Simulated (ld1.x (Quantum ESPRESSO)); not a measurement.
**plutonium (Pu) RRKJ: all-electron and pseudo phase curves**

```
Element                 : Pu
Generator               : ld1.x (Quantum ESPRESSO) 7.5
Type                    : norm-conserving RRKJ (Kleinman–Bylander form)
Functional              : PBE
Relativity              : scalar-relativistic
Frozen core             : [Xe] 4f14 5d10
Valence charge          : 16
Reference configuration : 5f5 6s2 6p6 6d1 7s2 7p0
Partial waves           : 6s (bound): rc 2.40 bohr; 6p (bound): rc 2.20 bohr; 5f (bound): rc 1.55 bohr; 6d (bound): rc 3.60 bohr
Local potential         : the d channel
Core correction         : none
```

Occupied shells without a wave of their own: 7s. They enter only through the test configuration that unscreens the potential.

The phase is arctan(r·u′/u) with u = r·R(r), unwrapped; energies in Ry, scanned from -6 to 5 Ry. A pole is an energy at which the radial function vanishes at the test radius. The pseudo phase is shifted by a multiple of π to meet the all-electron one at the reference energy, and phase errors are pseudo minus all-electron; the curves can meet again beyond the range given. Levels narrower than the energy grid can be missing from the lists of poles.

| channel | radius (bohr) | reference energy (Ry) | poles, all-electron | poles, pseudo | unbroken range about the reference energy with phases within 0.05 rad | phase error 1 Ry above the reference energy (rad) |
| --- | --- | --- | --- | --- | --- | --- |
| s | 3.91 | -3.82 | 0.53, 4.72 | 0.11, 3.07 | below -0.9 | -0.000 |
| p | 3.91 | -1.81 | -1.79, 1.57 | -1.79, 1.45 | below 0.0 | -0.001 |
| d | 3.91 | -0.16 | 0.16, 3.25 | 0.16, 3.11 | below 1.3 | -0.005 |
| f | 3.91 | -0.38 | -0.36, 2.12 | -0.36, 2.25 | below 0.7 | +0.025 |

The potential misses its own reference levels by up to 1.3 eV, so it is not fit for use.

Phases in the d channel:

```tsv
E (Ry)	all-electron	pseudo
-6.00	1.465	1.465
-5.48	1.460	1.460
-4.96	1.454	1.454
-4.44	1.448	1.448
-3.92	1.439	1.439
-3.40	1.429	1.429
-2.88	1.416	1.416
-2.36	1.399	1.399
-1.84	1.373	1.373
-1.32	1.330	1.330
-0.80	1.228	1.228
-0.28	0.210	0.210
0.24	-1.618	-1.619
0.76	-1.843	-1.846
1.28	-2.424	-2.481
1.80	-4.226	-4.274
2.32	-4.558	-4.576
2.84	-4.662	-4.677
3.36	-4.723	-4.741
3.88	-4.776	-4.804
4.40	-4.843	-4.907
4.92	-4.980	-5.314
```

The calculation behind this took 9.1 s on one thread (processor not recorded).
